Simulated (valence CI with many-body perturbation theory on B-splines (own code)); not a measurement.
# Questions on Rn⁷³⁺

Computed by configuration interaction combined with many-body perturbation theory (CI+MBPT): three valence electrons over a frozen Dirac-Fock core [Ne], radial functions for each j: 11 s, 11 p, 10 d, 8 f, 5 g, 2 h, with the one-electron correlation potential Σ1, the two-electron term Σ2, the three-electron term Σ3, Breit, model QED; selected CI, second order for the rest, scaled by the run's own slope (own B-spline code, finite nucleus).

The last digits are not significant, and no measured levels were compared; by estimate large intervals hold to a few tenths of a per cent, small ones and those within an open d or f shell to about a per cent.

Levels are named by their leading jj configuration (3d3/2^4 stands for four electrons in 3d with j = 3/2), which in mixed levels can hold well under half, so a name can repeat and another be missing.

Rates and lifetimes use the calculated energies. Strong lines usually hold to 10 to 20 %, long lifetimes can be off by a factor of two.

What is the ground level?

(3s^2 3p1/2) J=1/2, composition 100 % 3s2.3p 2P°, g = 0.639.

Name the longest-lived excited levels whose lifetime is computed, and their main decay.

(3s 3p3/2 3d5/2) J=9/2 at 154.38 Ry lives 507 ps, mostly by M1 to (3s 3p1/2 3d5/2) J=7/2; (3s^2 3p3/2) J=3/2 at 55.36 Ry lives 219 ps, mostly by E1 to (3s 3p1/2^2) J=1/2.

How well does LS coupling describe the low levels?

Among the lowest 20 levels the leading LS term, summed over configurations, holds 59 % on average. For single configurations the figures are 56 % in LS and 92 % in jj coupling. Terms mix most in the J = 3/2 level at 88.08 Ry, where the leading one holds 31 %.

Among levels below 351.02 Ry, which E1 lines absorb most strongly from the ground level?

to (3s^2 3d3/2) J=3/2 at 1.193 nm, f = 0.625; to (3s 3p1/2 3p3/2) J=1/2 at 1.252 nm, f = 0.254; to (3s 3p1/2 4p1/2) J=3/2 at 0.2639 nm, f = 0.197.

Where does the other parity begin?

At (3s 3p1/2^2) J=1/2, 15.85 Ry.

What is the ionisation energy?

9781.3 eV; NIST lists 9780 ± 90 eV (theoretical).

A run of the calculation behind this needed 37 s of wall time on one thread of AMD EPYC 9B45 (Zen 5). The host was shared with other jobs.
